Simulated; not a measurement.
Isolated molecules relaxed with PBE0-D4/def2-TZVP; ΔE leaves out vibrations. CCSD(T)/CBS adds triple-zeta CCSD(T) − MP2 to the extrapolated MP2 energy (def2 sets, frozen cores). DFT in def2-TZVPP. Elements past krypton have def2 core potentials. For Sn outer-core shells are correlated without core-valence functions, which leaves a few kJ/mol of doubt a bond. One conformer a species, not always the lowest.

`B/C=C(\F)[SiH3]` + `[CH3][SnH2][F]` → `B[CH2][SnH2][F]` + `C=C(F)[SiH3]`  (formal exchange of groups at a B–C bond)

`B/C=C(\F)[SiH3]`:

```xyz
11

B    -1.912    0.262   -1.311
C    -0.645   -0.298   -0.652
C     0.092    0.350    0.261
F    -0.258    1.581    0.665
Si    1.659   -0.275    1.111
H    -2.501   -0.397   -2.117
H    -2.318    1.348   -1.028
H    -0.270   -1.286   -0.905
H     1.431   -0.309    2.577
H     1.948   -1.632    0.591
H     2.775    0.656    0.808
```

`[CH3][SnH2][F]`:

Cartesian coordinates in Å:
```
C 0.949 0.341 -0.583
Sn -0.702 -0.273 0.604
F -2.133 -0.530 -0.667
H 1.196 -0.446 -1.295
H 0.685 1.248 -1.126
H 1.817 0.540 0.048
H -1.294 0.919 1.672
H -0.519 -1.798 1.347
```

`B[CH2][SnH2][F]`:

```xyz
10

B     0.754    0.789   -1.131
C    -0.366    0.958   -0.120
Sn   -0.177   -0.973    0.865
F    -1.706   -1.935    0.198
H     0.554    0.223   -2.168
H     1.873    1.123   -0.859
H    -0.245    1.682    0.686
H    -1.399    0.901   -0.469
H     1.157   -1.947    0.459
H    -0.444   -0.820    2.540
```

`C=C(F)[SiH3]`:

Cartesian coordinates in Å:
```
C 0.448 1.503 -0.157
C -0.343 0.461 -0.358
F -1.451 0.614 -1.120
Si -0.104 -1.276 0.312
H 0.229 2.474 -0.588
H 1.337 1.392 0.450
H 1.142 -1.277 1.118
H -1.266 -1.652 1.156
H 0.007 -2.238 -0.813
```

```json
{"species": "`B/C=C(\\F)[SiH3]`", "PBE energy (Eh)": "-493.64079"}
{"species": "`[CH3][SnH2][F]`", "PBE energy (Eh)": "-355.17291"}
{"species": "`B[CH2][SnH2][F]`", "PBE energy (Eh)": "-380.56840"}
{"species": "`C=C(F)[SiH3]`", "PBE energy (Eh)": "-468.24487"}
```

Question: Work out ΔE.

Answer: ΔE = (-380.56840) + (-468.24487) − (-493.64079) − (-355.17291) = 0.00043 Eh = +0.01 eV. CCSD(T)/CBS gives -0.04 eV.

Largest T1 diagnostic among the species: 0.013.

In def2-TZVPP, CCSD(T) changes the Hartree–Fock value by −0.11 eV (the triples alone add −0.01 eV) and MP2 changes it by −0.10 eV.

Wall times of runs on species here (8 to 11 atoms): PBE0-D4/def2-TZVPP single point (4 runs), 1.4 to 3.3 s each on 2 to 4 threads; PBE0-D4/def2-TZVP relaxation (4 runs), 16 to 24 s each on 2 to 4 threads; CCSD(T)/def2-TZVPP single point (4 runs), 37 to 92 s each on 2 to 4 threads; PBE0-D4/def2-TZVP vibrational analysis (2 runs), 89 to 94 s each on 2 threads. They ran on various Arm Neoverse and Intel Xeon processors (where recorded). Some hosts were shared with other jobs. The program was a development build.
